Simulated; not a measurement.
## Which is lower?

The two ends of one reaction step of CH₄BFO, closed shell (PBE0-D4/def2-TZVP).

A:

```json
{"atom": "B1", "x (Å)": "-0.4742", "y (Å)": "0.1069", "z (Å)": "0.5677"}
{"atom": "O2", "x (Å)": "-0.0521", "y (Å)": "-0.6141", "z (Å)": "1.6333"}
{"atom": "C3", "x (Å)": "0.2240", "y (Å)": "0.1746", "z (Å)": "-0.8330"}
{"atom": "H4", "x (Å)": "-0.4717", "y (Å)": "-0.1507", "z (Å)": "-1.6121"}
{"atom": "F5", "x (Å)": "-1.5885", "y (Å)": "0.8095", "z (Å)": "0.7679"}
{"atom": "H6", "x (Å)": "0.7505", "y (Å)": "-1.1090", "z (Å)": "1.4608"}
{"atom": "H7", "x (Å)": "1.1303", "y (Å)": "-0.4282", "z (Å)": "-0.9135"}
{"atom": "H8", "x (Å)": "0.4819", "y (Å)": "1.2108", "z (Å)": "-1.0709"}
```

B:

```csv
atom,x (Å),y (Å),z (Å)
B1,-0.3658,0.4293,0.2291
O2,-0.2883,-1.1095,0.7182
C3,0.2881,0.7066,-0.9893
H4,0.4068,-1.5315,0.1953
F5,-1.0572,1.0377,1.2021
H6,-0.0704,-1.1839,1.6573
H7,0.8011,-0.0449,-1.5827
H8,0.2859,1.6961,-1.4299
```

Program: an electronic-structure code. Basis: def2-TZVPP. Cores are frozen in the correlated methods. B3LYP uses VWN-RPA correlation.

**Question.** Which structure is lower at CCSD(T), and by how much? (An estimate is asked for; the value comes from the calculation.)

**Answer.** By the calculation: A, by 316.1 kJ/mol (electronic energy, against the other). By their contacts, A is CH₄BFO ([CH3][B]([OH])[F]) and B is CH₄BFO ([CH2][B]([OH2])[F]).

All methods give the same order:

```
      method  E(B) − E(A) (kJ/mol)
       SPW92                 299.1
      PBE-D4                 305.2
     BLYP-D4                 306.2
   r2SCAN-D4                 315.3
      B97M-V                 317.3
     PBE0-D4                 315.3
    B3LYP-D4                 314.5
  r2SCAN0-D4                 321.0
    BHLYP-D4                 326.1
CAM-B3LYP-D4                 319.4
     wB97X-V                 322.4
     wB97M-V                 313.3
      B2PLYP                 317.5
    PBE-QIDH                 322.5
  RPA on PBE                 313.7
          HF                 341.3
         MP2                 317.8
        CCSD                 320.7
     CCSD(T)                 316.1
```

The T1 diagnostic stays at or below 0.012.

Labels in which every atom is bracketed show which atoms are joined, not bond orders.

For scale, one of the runs: CCSD(T)/def2-TZVPP, 180 basis functions, launched by `dft run in.yaml --threads 2 --pin off --events-out ev --progress --plain --max-ram 4352MiB`. The run took 51 s on 2 CPU threads of an Arm Neoverse V1 (shared host), with 1.9 GiB of host memory at its peak.
